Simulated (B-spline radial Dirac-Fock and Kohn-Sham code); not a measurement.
**Photoelectron lines of Hs at 62 eV**

System: neutral hassium, [Rn] 5f14 6d6 7s2 (predicted ground configuration).

Input of the calculation (task.json; shells as n, l, electrons):

```json
{"items": [{
  "Z": 108,
  "q": 0,
  "cfg": [[1, 0, 2], [2, 0, 2], [2, 1, 6], [3, 0, 2], [3, 1, 6], [3, 2, 10], [4, 0, 2], [4, 1, 6], [4, 2, 10], [4, 3, 14], [5, 0, 2], [5, 1, 6], [5, 2, 10], [5, 3, 14], [6, 0, 2], [6, 1, 6], [6, 2, 6], [7, 0, 2]],
  "A": 269,
  "rrms": 5.9666,
  "do": ["binding", "quiet", "photo"],
  "hv": [29.5, 47.2, 62.0, 92.2, 113.0, 123.0, 147.0, 213.0, 270.0, 367.0, 404.0, 433.0, 562.0, 580.0, 666.0, 1260.0, 4410.0, 12700.0, 37700.0, 40000.0, 65200.0, 90200.0, 102000.0, 116000.0]
}]}
```

Launch: `python xray_run.py task.json out`

The computed values come from an atomic code on a B-spline grid: independent-particle photoionisation in a Dirac-Hartree-Slater potential with a Latter tail, all multipoles, thresholds from Dirac-Fock ΔSCF. The asymmetry parameter β is from the dipole term alone. Kinetic energies are from the vacuum level. Open shells are spread statistically over j, without multiplet splitting.

The last column is dσ/dΩ = σ/(4π) · [1 − (β/2) P₂(cos θ)] at θ = 0° from the beam of unpolarised light.

```
subshell  electrons  binding (eV)  kinetic (eV)  σ (kb)      β  dσ/dΩ (kb/sr)
   5f5/2          6         51.07         10.93     657   1.03           25.5
   5f7/2          8         46.67         15.33    1040   1.37           26.0
   6p3/2          4         47.90         14.10    3080   1.86           16.8
   6d3/2        2.4          9.09         52.91    1540   0.98           62.6
   6d5/2        3.6          7.35         54.65    1660   1.43           37.5
      7s          2          9.26         52.74    86.2  -0.37           8.14
```

Branching ratios of the spin-orbit partners (statistical value in brackets): 5f 1.59 (1.33), 6d 1.08 (1.50).

At such low photon energies correlation between channels can change these cross sections by tens of per cent.

Run: 18 s of CPU time on 1 thread of AMD EPYC 7R43 64-Core Processor (shared host), peak memory 0.54 GiB.
